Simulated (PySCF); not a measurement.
Field gradients from PBE0/pcSseg-1 densities (PySCF, non-relativistic) at GFN2-xTB geometries, isolated species, one conformer each; χzz is the principal value of largest magnitude, with Q(35Cl) = −0.0817 b, Q(14N) = 0.02044 b. GFN2-xTB bond lengths can be off by several hundredths of an ångström, more for odd bonds, and the gradients follow them. A larger basis could move these couplings by a tenth or more.

Problem. These 35Cl couplings (χzz in MHz, η) are listed in rising order: (-74.55, 0.02); (-70.65, 0.10); (-44.04, 0.05); (-41.62, 0.05); (-38.01, 0.05). Assign them to: the silicon-bound chlorine of `C#C[Si@@H]([SiH2]Cl)[Si@H]([SiH3])NC`; the alkyl chlorine of `C#CCC[C@H](Cl)[SiH2]CF`; the silicon-bound chlorine of `C#C[Si@@]([SiH3])(Cl)[Si@@H](N)[SiH2]C`; the vinyl chlorine of `C=CC[Si@H](CF)C(=C)Cl`; the silicon-bound chlorine of `F[Si]1(Cl)CCC=CCC1`.

Solution. -74.55 MHz, η 0.02: the alkyl chlorine of `C#CCC[C@H](Cl)[SiH2]CF`; -70.65 MHz, η 0.10: the vinyl chlorine of `C=CC[Si@H](CF)C(=C)Cl`; -44.04 MHz, η 0.05: the silicon-bound chlorine of `C#C[Si@@]([SiH3])(Cl)[Si@@H](N)[SiH2]C`; -41.62 MHz, η 0.05: the silicon-bound chlorine of `C#C[Si@@H]([SiH2]Cl)[Si@H]([SiH3])NC`; -38.01 MHz, η 0.05: the silicon-bound chlorine of `F[Si]1(Cl)CCC=CCC1`.

Problem. These 14N couplings (χzz in MHz, η) are listed in rising order: (-4.664, 0.43); (-4.399, 0.29); (-2.845, 0.13). Assign them to: the nitrogen bridging silicon atoms of `C=C[Si@@H](Cl)N1[SiH2]C[SiH2][SiH2]1`; the silicon-bound nitrogen of `C#C[Si@@]([SiH3])(Cl)[Si@@H](N)[SiH2]C`; N5 (silicon-bound nitrogen) in `[CH3:1][NH:2][Si@@H:3]([NH2:4])[NH:5][CH2:6][CH2:7][NH2:8]`.

Solution. -4.664 MHz, η 0.43: N5 (silicon-bound nitrogen) in `[CH3:1][NH:2][Si@@H:3]([NH2:4])[NH:5][CH2:6][CH2:7][NH2:8]`; -4.399 MHz, η 0.29: the silicon-bound nitrogen of `C#C[Si@@]([SiH3])(Cl)[Si@@H](N)[SiH2]C`; -2.845 MHz, η 0.13: the nitrogen bridging silicon atoms of `C=C[Si@@H](Cl)N1[SiH2]C[SiH2][SiH2]1`.

All sites together:

```tsv
nucleus	site	Vzz (au)	η	χzz (MHz)
35Cl	the silicon-bound chlorine of C#C[Si@@H]([SiH2]Cl)[Si@H]([SiH3])NC	2.168	0.05	-41.62
35Cl	the alkyl chlorine of C#CCC[C@H](Cl)[SiH2]CF	3.883	0.02	-74.55
35Cl	the silicon-bound chlorine of C#C[Si@@]([SiH3])(Cl)[Si@@H](N)[SiH2]C	2.294	0.05	-44.04
35Cl	the vinyl chlorine of C=CC[Si@H](CF)C(=C)Cl	3.680	0.10	-70.65
35Cl	the silicon-bound chlorine of F[Si]1(Cl)CCC=CCC1	1.980	0.05	-38.01
14N	the nitrogen bridging silicon atoms of C=C[Si@@H](Cl)N1[SiH2]C[SiH2][SiH2]1	-0.592	0.13	-2.845
14N	the silicon-bound nitrogen of C#C[Si@@]([SiH3])(Cl)[Si@@H](N)[SiH2]C	-0.916	0.29	-4.399
14N	N5 (silicon-bound nitrogen) in [CH3:1][NH:2][Si@@H:3]([NH2:4])[NH:5][CH2:6][CH2:7][NH2:8]	-0.971	0.43	-4.664
```

Cost: 7 timed runs behind this (PBE0/pcSseg-1 NMR shielding; inputs of 19 to 22 atoms) needed 59 s to 1.9 min of wall time each (median 82 s), on one thread of various Arm Neoverse processors. The hosts were shared with other jobs.
